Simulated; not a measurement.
`C[O][Al]([F])[Br]` + `[SiH3]S` → `CS[SiH3]` + `[OH][Al]([F])[Br]`  (substitution at a C–O bond)

Isolated molecules relaxed with PBE0-D4/def2-TZVP; ΔE leaves out vibrations. CCSD(T)/CBS adds triple-zeta CCSD(T) − MP2 to the extrapolated MP2 energy (def2 sets, frozen cores). Functionals use def2-TZVPP. For Br outer-core shells are correlated without core-valence functions, which leaves a few kJ/mol of doubt a bond. Scalar relativity is left out up to krypton. Each species was taken in one conformer, which may not be the lowest.

(1) Is it downhill or uphill in electronic energy at CCSD(T)/CBS, and by how much? (Best estimate.)

(2) What do these levels give: revPBE-D4, PBE0-D4, revPBE, r2SCAN, RPA@PBE/def2-TZVPP, HF/def2-SVP, MP2/def2-SVP, CCSD(T)/def2-SVP, CCSD/def2-TZVPP, MP2/def2-QZVPP, HF/CBS(def2), CCSD/CBS(def2)? (Best estimate.)

(3) What do rigid-rotor, harmonic-oscillator terms from PBE0-D4/def2-TZVP frequencies (298.15 K, 1 bar) make of the CCSD(T)/CBS value? (Best estimate.)

Largest T1 diagnostic among the species: 0.011.

Answers

(1) The calculation gave: Downhill: ΔE = -48.1 kJ/mol.

(2) The program gave: revPBE-D4 -50.5, PBE0-D4 -46.7, revPBE -46.0, r2SCAN -45.9, RPA@PBE/def2-TZVPP -37.4, HF/def2-SVP -14.1, MP2/def2-SVP -32.0, CCSD(T)/def2-SVP -24.7, CCSD/def2-TZVPP -41.1, MP2/def2-QZVPP -53.3, HF/CBS(def2) -30.7, CCSD/CBS(def2) -45.8 kJ/mol.

(3) The program gave: ΔZPE = +3.4 kJ/mol, ΔH = -45.5 kJ/mol, ΔS = -6 J/(mol·K), ΔG = -43.6 kJ/mol.

At CCSD(T), def2-SVP lies +23.4 kJ/mol from the extrapolated value and def2-TZVPP +4.7 kJ/mol. In def2-TZVPP, CCSD(T) changes the Hartree–Fock value by −12.5 kJ/mol (the triples alone add −2.3 kJ/mol) and MP2 changes it by −19.7 kJ/mol.

Wall-clock times of runs on species here (5 to 9 atoms): revPBE-D4/def2-TZVPP single point (4 runs), 0.9 to 2.2 s each; PBE0-D4/def2-TZVPP single point (4 runs), 1.2 to 3.1 s each; MP2/def2-QZVPP single point (3 runs), 5.5 to 20 s each; PBE0-D4/def2-TZVP vibrational analysis (4 runs), 28 s to 2.2 min each. They ran on 2 to 4 threads of AMD EPYC 7R13 or Arm Neoverse V2 (where recorded). Some hosts were shared, so the times are rough. The program was a development build.
